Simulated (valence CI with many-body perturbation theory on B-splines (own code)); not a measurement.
**Lv LXXVIII: input, log and results**

Computed by relativistic CI+MBPT: three valence electrons over a frozen Dirac-Fock core [Kr], radial functions for each j: 6 s, 6 p, 5 d, 5 f, 1 g, with the one-electron correlation potential Σ1 (screened to all orders), the two-electron term Σ2, the three-electron term Σ3, Breit, model QED; selected single and double excitations, second order for the rest, scaled by the run's own slope (own B-spline code, finite nucleus).

Command, and the settings that its task file holds:

```sh
python run_cv.py task.json out
```

```
atom Lv  Z=116  mass_number=293  rms_radius_fm=6.1226
core [Kr]
valence 4d3
avg = 1
basis = S
breit = 1
cap = 10000
capref = 1200
cscale = 1
de = 0.0
dress = 0
eps = 2e-08
extrap = 1
h = 0.27
hh = 1
l2 = 3
lcore = 6
maxit = 60
n2 = 5
natural = 1
nlev = 20
nno = [3, 3, 3, 3, 1]
nroot = 26
nsp = [3, 3, 2, 2, 0]
pt2 = 1
qed = 1
rpa = 1
s1 = 1
s2 = 1
s3 = 1
screen = 1
tol = 0.03
whole = 1
```

It took 28 s on 1 thread of Arm Neoverse V2, with other jobs on the host.

Log. The first blocks belong to the next ion, which gives the ionisation energy. Fields: 2J, parity (1 odd), roots, reference size, generating configurations, candidates as configurations/state functions, variational space P, stored matrix elements, Davidson steps; e2 is the range of second-order energies in hartree. The first line gives the box (bohr), its intervals, the orbitals and the steps of their self-consistent field. Window is the range of levels sought, series limit the energy at which the first omitted orbital would enter, core excitation an estimate of the first excitation out of the core, left out the lowest levels not solved, and shifts from estimates the range by which levels moved from their first estimate, all in cm⁻¹.

```
rmax 1.9 intervals 55 orbitals 40 references ['4d3', '4d2 4f', '4d 4f2', '4f3', '4d2 5s'] scf 2 t 0.8
2J=4 par=0 roots 2 ref 42 generators 2 cand 293/293 P 294/294 nnz 0 it 0
2J=4 par=0 roots 2 ref 42 generators 3 cand 41/41 P 325/325 nnz 0 it 0
   second order: generators 5 cand 10/10 e2 -0.00000 -0.00000
2J=0 par=0 roots 2 ref 17 generators 3 cand 108/108 P 124/124 nnz 0 it 0
2J=0 par=0 roots 2 ref 17 generators 4 cand 1/1 P 125/125 nnz 0 it 0
   second order: generators 4 cand 0/0 e2 -0.00000 -0.00000
reference levels 461, estimated 12, window 2141148 1/cm; series limit 23336107, core excitation 2676435
2J=3 par=0 roots 3 ref 43 generators 3 cand 350/779 P 598/1485 nnz 0 it 1
2J=3 par=0 roots 3 ref 43 generators 7 cand 865/2073 P 741/1850 nnz 0 it 2
   second order: generators 9 cand 722/1708 e2 -0.00000 -0.00000
2J=5 par=0 roots 3 ref 51 generators 2 cand 380/957 P 581/1725 nnz 0 it 1
2J=5 par=0 roots 3 ref 51 generators 6 cand 924/2577 P 717/2131 nnz 0 it 2
   second order: generators 8 cand 788/2171 e2 -0.00000 -0.00000
2J=9 par=0 roots 2 ref 41 generators 2 cand 249/528 P 517/1333 nnz 0 it 1
2J=9 par=0 roots 2 ref 41 generators 5 cand 800/2094 P 602/1567 nnz 0 it 2
   second order: generators 8 cand 715/1860 e2 -0.00000 -0.00000
2J=7 par=0 roots 2 ref 48 generators 2 cand 345/866 P 573/1612 nnz 0 it 1
2J=7 par=0 roots 2 ref 48 generators 5 cand 883/2557 P 694/1942 nnz 0 it 2
   second order: generators 7 cand 762/2227 e2 -0.00000 -0.00000
2J=1 par=0 roots 2 ref 24 generators 2 cand 255/393 P 575/917 nnz 0 it 0
2J=1 par=0 roots 2 ref 24 generators 5 cand 695/1098 P 705/1135 nnz 0 it 0
   second order: generators 7 cand 565/880 e2 -0.00000 -0.00000
left out: unestimated 3107450, estimated none, shifts from estimates -6 to 2
operators 2.3
```

The Davidson iterations converged. The settings are bad on purpose, so the numbers may not be properties of the ion.

No measured spectrum was set against this ion. As an estimate, large intervals hold to a few tenths of a per cent, small ones and those within an open d or f shell to about a per cent. The list stops below the first excitations out of the core. Only levels of the ground parity were solved; by the run's estimate the other parity begins above the list, which can be wrong where configurations are misplaced. The start configuration was taken from a lighter ion of the sequence.

| Item | Value |
| --- | --- |
| Valence energy | -705.6311 hartree |
| Ionisation energy | 6290.4 eV |
| Reference configurations for the orbitals | 4d3, 4d2 4f, 4d 4f2, 4f3, 4d2 5s |
| Radial orbitals | 40 |
| Box radius | 1.915 bohr |
| Largest variational space | 2131 |
| Lowest levels | (4d3/2^3) J=3/2 0, (4d3/2^2 4d5/2) J=5/2 [a] 1485800, (4d3/2^2 4d5/2) J=3/2 1516800, (4d3/2^2 4d5/2) J=9/2 1545000, (4d3/2^2 4d5/2) J=7/2 1550800, (4d3/2^2 4d5/2) J=1/2 1550800, (4d3/2^2 4d5/2) J=5/2 [b] 1698500 cm⁻¹ |

Levels are named by their leading jj configuration (3d3/2^4 stands for four electrons in 3d with j = 3/2), which in mixed levels can hold well under half, so a name can repeat and another be missing. Letters in brackets count levels of one name in rising energy.
